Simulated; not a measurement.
The numbers below are computed, except where a source is named.
Sb+, configuration [Kr] 4d10 5s2 5p2.

Code: a radial shooting solver on a logarithmic mesh with Libxc functionals. Model: scalar-relativistic Kohn-Sham, r2SCAN, spin-unpolarised, spherical densities, finite nucleus; meta-GGA in the generalised Kohn-Sham scheme; Fermi nuclear charge, rms radius 4.6802 fm.

Energy parts (hartree):
| part | energy |
|---|---|
| total | -6481.83149 |
| kinetic | 6779.28684 |
| electron-nucleus | -15660.30741 |
| Hartree | 2569.62160 |
| exchange-correlation | -170.43253 |

Orbitals (lengths in bohr, moments of r in powers of bohr; <r^-3> diverges for s and p1/2; r(max) is where P^2 peaks; r(90%) holds 90 % of the orbital's charge):
1s: occ. 2; eigenvalue (hartree) -1116.024; r(max) 0.01835; r(90%) 0.0511
2s: occ. 2; eigenvalue (hartree) -170.6852; r(max) 0.1036; r(90%) 0.189
2p: occ. 6; eigenvalue (hartree) -153.1533; <r^-3> 5037; r(max) 0.08307; r(90%) 0.174
3s: occ. 2; eigenvalue (hartree) -33.95541; r(max) 0.2995; r(90%) 0.485
3p: occ. 6; eigenvalue (hartree) -28.20014; <r^-3> 946.7; r(max) 0.2931; r(90%) 0.493
3d: occ. 10; eigenvalue (hartree) -19.43436; <r^-3> 129.7; r(max) 0.2447; r(90%) 0.480
4s: occ. 2; eigenvalue (hartree) -5.92842; r(max) 0.7236; r(90%) 1.14
4p: occ. 6; eigenvalue (hartree) -4.15932; <r^-3> 172.4; r(max) 0.7630; r(90%) 1.25
4d: occ. 10; eigenvalue (hartree) -1.57903; <r^-3> 16.94; r(max) 0.8462; r(90%) 1.58
5s: occ. 2; eigenvalue (hartree) -0.77364; r(max) 1.885; r(90%) 3.19
5p: occ. 2; eigenvalue (hartree) -0.44425; <r^-3> 14.94; r(max) 2.248; r(90%) 3.93

The highest occupied level is 5p at -12.089 eV. Summed over all electrons, <r^2> = 47.87 bohr^2, which gives a Langevin (diamagnetic) susceptibility term of -37.9 x 10^-6 cm^3/mol. The electron density at the nucleus is 2.15e+05 e/bohr^3 (large components only). The density falls to 0.001 e/bohr^3 at r = 4.27 bohr. For comparison, the ionisation energy in NIST's Atomic Spectra Database is 16.63 eV (measured). In exact Kohn-Sham theory the highest level is minus the ionisation energy, but local and semilocal functionals leave it too shallow, through self-interaction and a potential that decays too fast; potentials with the right tail come closer.

Beside tabulated values, note that spin-unpolarised runs miss the spin-polarisation part of the exchange energy of open shells.

Timing: the run behind this needed 0.11 s on one thread (processor not recorded).
